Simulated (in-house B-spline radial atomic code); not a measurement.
Cn. Computed with a B-spline radial atomic code. Model: all-electron spherical atom, spin shells full or empty, radial basis limit, no spin-orbit coupling, Breit or QED, empty-state partial waves extrapolated as (l+1/2)^-4, RPA, G0W0 and static COHSEX of the highest shell as one setting changes (uncorrelated shells keep exact exchange).

Without the two-electron picture change, core correlation of heavy ions comes too large.

Given: element Cn; charge 0; filled core Rn; hamiltonian one-electron scalar X2C; mean-field start r2SCAN; highest l of empty states 9; nuclear rms radius 6.0716 fm; highest mean-field shell 6d.

Shell: 5f 7 7, 6d 5 5, 7s 1 1 (electrons up and down).

```tsv
lowest nl shells left uncorrelated	RPA correlation energy (hartree)	G0W0 level (eV)	G0W0 minus most complete (meV)	COHSEX level (eV)	linearised minus solved G0W0 (meV)
0	-10.903	-13.051	0	-16.606	-112.5
1	-10.451	-13.051	0	-16.606	-112.5
2	?	?	?	?	?
3	-9.4808	-13.051	0.6	-16.607	-112.4
4	?	?	?	?	?
5	-8.5999	-13.05	1.4	-16.606	-112.4
6	-7.4611	-13.048	3	-16.602	-112.3
7	-7.2686	-13.048	3.1	-16.601	-112.3
8	-6.6777	-13.048	3.3	-16.6	-112.3
9	-5.6222	-13.055	-3.5	-16.614	-112.7
10	-4.0728	-13.031	20.6	-16.556	-111.2
11	-3.9214	-13.031	20.1	-16.559	-111.2
12	-3.4249	-13.036	14.7	-16.574	-111.6
13	-2.5323	-13.062	-10.5	-16.616	-113.2
14	-2.3417	-13.065	-14.3	-16.637	-113.6
15	-0.9806	-12.903	148	-16.192	-104.4
16	-0.64806	-13.042	8.7	-16.426	-114.6
17	-0.47013	-13.227	-176	-16.288	-104.7
```

**Question.** What follows for lowest nl shells left uncorrelated = 4?

**Answer.** RPA correlation energy -9.2681 hartree; G0W0 level -13.05 eV; G0W0 minus most complete 0.8 meV; COHSEX level -16.606 eV; linearised minus solved G0W0 -112.4 meV.

**Question.** What follows for lowest nl shells left uncorrelated = 2?

**Answer.** RPA correlation energy -10.192 hartree; G0W0 level -13.051 eV; G0W0 minus most complete 0.2 meV; COHSEX level -16.606 eV; linearised minus solved G0W0 -112.4 meV.

Run times: 17 timed runs behind this took 1.3 to 7.7 s of wall time each (median 3.9 s), on one thread of Intel Xeon 6975P-C (Granite Rapids). The hosts were shared, so the times are rough.
